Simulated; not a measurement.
Mo(C(OH)H)(CO)5 (C₆H₂MoO₆) was relaxed with r2SCAN-D4 (def2-SVP) in these states: charge +1 doublet, charge -1 doublet, neutral singlet, neutral triplet. The geometries follow in no particular order.

In the def2 sets Mo takes a core potential; there is no spin–orbit coupling.

A:

Cartesian coordinates in Å:
```
Mo 0.192 -0.262 -0.310
C -1.215 0.526 0.996
O -1.111 1.536 1.802
H -2.210 0.024 1.029
H -1.918 1.716 2.323
C 1.984 -0.636 -1.433
O 2.968 -0.761 -1.984
C 1.437 -0.210 1.357
O 2.088 -0.183 2.291
C -1.085 -0.335 -1.968
O -1.776 -0.363 -2.874
C 0.499 1.739 -0.802
O 0.632 2.840 -1.060
C -0.154 -2.271 0.180
O -0.331 -3.362 0.453
```

B:

Cartesian coordinates in Å:
```
Mo -0.219 -0.323 -0.204
C 0.669 1.404 0.574
O 1.554 1.454 1.555
H 0.447 2.429 0.198
H 1.835 2.364 1.756
C -1.120 -2.010 -1.001
O -1.616 -2.950 -1.440
C -0.581 -0.983 1.707
O -0.763 -1.344 2.783
C 0.189 0.368 -2.091
O 0.417 0.767 -3.147
C 1.591 -1.286 -0.094
O 2.608 -1.816 -0.014
C -2.006 0.678 -0.271
O -3.005 1.249 -0.311
```

C:

Cartesian coordinates in Å:
```
Mo 0.150 0.307 0.418
C -0.105 -1.042 -1.309
O -1.364 -1.250 -1.882
H 0.679 -1.621 -1.837
H -1.259 -1.865 -2.620
C 0.387 1.541 1.992
O 0.520 2.260 2.908
C -1.498 -0.571 1.241
O -2.423 -1.091 1.710
C 1.757 1.043 -0.588
O 2.658 1.438 -1.205
C -1.067 1.632 -0.546
O -1.743 2.387 -1.110
C 1.327 -1.152 1.206
O 1.982 -2.017 1.622
```

D:

| atom | x (Å) | y (Å) | z (Å) |
| --- | --- | --- | --- |
| Mo1 | 0.034 | 0.160 | 0.562 |
| C2 | 0.541 | -0.911 | -1.300 |
| O3 | -0.148 | -2.038 | -1.621 |
| H4 | 1.530 | -0.813 | -1.780 |
| H5 | 0.358 | -2.572 | -2.253 |
| C6 | -0.930 | 1.888 | 0.801 |
| O7 | -1.492 | 2.891 | 0.857 |
| C8 | -1.702 | -0.926 | 0.732 |
| O9 | -2.675 | -1.526 | 0.843 |
| C10 | 1.835 | 1.112 | 0.432 |
| O11 | 2.853 | 1.645 | 0.360 |
| C12 | -0.348 | 0.460 | -1.451 |
| O13 | -0.726 | 0.857 | -2.502 |
| C14 | 0.368 | -0.092 | 2.588 |
| O15 | 0.502 | -0.135 | 3.731 |

Judge from the bond lengths which geometry belongs to which state (an estimate).

A is the charge +1 doublet (Mo1–C6 2.148 Å, Mo1–C2 2.075 Å, C2–O3 1.297 Å); B is the neutral singlet (Mo1–C6 2.072 Å, Mo1–C2 2.092 Å, C2–O3 1.322 Å); C is the charge -1 doublet (Mo1–C6 2.014 Å, Mo1–C2 2.205 Å, C2–O3 1.399 Å); D is the neutral triplet (Mo1–C6 1.993 Å, Mo1–C2 2.207 Å, C2–O3 1.360 Å).

At r2SCAN-D4/def2-SVP the highest occupied level of the relaxed charge -1 doublet lies above zero (up to 1.08 eV). By energy differences its removal costs 1.14 eV (each at its own geometry, to the charge 0 singlet, at PBE0-D4/def2-TZVP). At PBE0-D4/def2-TZVP a singlet lies 1.73 eV below the neutral triplet.

Time and hardware: 4 timed runs behind this (r2SCAN-D4/def2-SVP relaxation; inputs of 15 atoms) took 75 s to 7.3 min of wall time each, on 4 threads of Intel Xeon at 2.5 GHz. Launch command: `dft run in.yaml --threads 4 --pin off --events-out ev --progress --plain --max-ram 9574MiB`. The hosts were shared, so the times are rough. The program was a development build.
